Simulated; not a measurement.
Species: the samarium ion Sm34+. Configuration: [Ar] 3d10. Method: Dirac Kohn-Sham, PBEsol, spin-unpolarised, spherical densities, point nucleus; computed with a radial shooting solver on a logarithmic mesh with Libxc functionals.

Normalised radial functions P(r) = r R(r) (large component), r in bohr:

r           3s1/2   3d3/2
0.001257   0.2467  0.0001
0.001406   0.2698  0.0001
0.00156    0.2929  0.0001
0.001745   0.3195  0.0001
0.001952   0.3481  0.0002
0.002183   0.3784  0.0002
0.002422   0.4083  0.0003
0.002709   0.4422  0.0004
0.00303    0.4776  0.0005
0.003389   0.5143  0.0007
0.003761   0.5494  0.0009
0.004207   0.5877  0.0011
0.004705   0.6260  0.0015
0.005263   0.6635  0.0020
0.005839   0.6968  0.0026
0.006531   0.7300  0.0035
0.007306   0.7590  0.0047
0.008171   0.7822  0.0062
0.009067   0.7968  0.0082
0.01014    0.8030  0.0109
0.01134    0.7971  0.0145
0.01269    0.7764  0.0193
0.01408    0.7416  0.0252
0.01575    0.6846  0.0335
0.01761    0.6051  0.0443
0.0197     0.5010  0.0585
0.02186    0.3810  0.0755
0.02445    0.2265  0.0990
0.02735    0.0469  0.1291
0.03059   -0.1543  0.1675
0.03394   -0.3556  0.2121
0.03796   -0.5798  0.2717
0.04246   -0.8004  0.3453
0.0475    -1.0025  0.4349
0.0527    -1.1583  0.5343
0.05895   -1.2738  0.6597
0.06593   -1.3160  0.8050
0.07375   -1.2673  0.9692
0.08183   -1.1290  1.1364
0.09153   -0.8746  1.3281
0.1024    -0.5152  1.5248
0.1145    -0.0675  1.7169
0.1271     0.4014  1.8805
0.1421     0.9250  2.0281
0.159      1.4202  2.1320
0.1778     1.8365  2.1794
0.1973     2.1136  2.1641
0.2207     2.2652  2.0792
0.2468     2.2543  1.9255
0.2761     2.0927  1.7123
0.3063     1.8365  1.4752
0.3426     1.4909  1.1976
0.3832     1.1240  0.9200
0.4286     0.7830  0.6643
0.4756     0.5186  0.4617
0.532      0.3042  0.2898
0.595      0.1611  0.1669
0.6656     0.0762  0.0872
0.7385     0.0339  0.0433
0.826      0.0124  0.0181

3s1/2: eigenvalue -2925.3 eV, 2 radial nodes at r = 0.0281, 0.116 bohr, <r> = 0.250 bohr, 90 % of the charge inside 0.366 bohr. 3d3/2: eigenvalue -2349.9 eV, 0 radial nodes, <r> = 0.221 bohr, 90 % of the charge inside 0.344 bohr.

Time and hardware: the calculation behind this took 0.09 s (wall time) on one thread (processor not recorded).
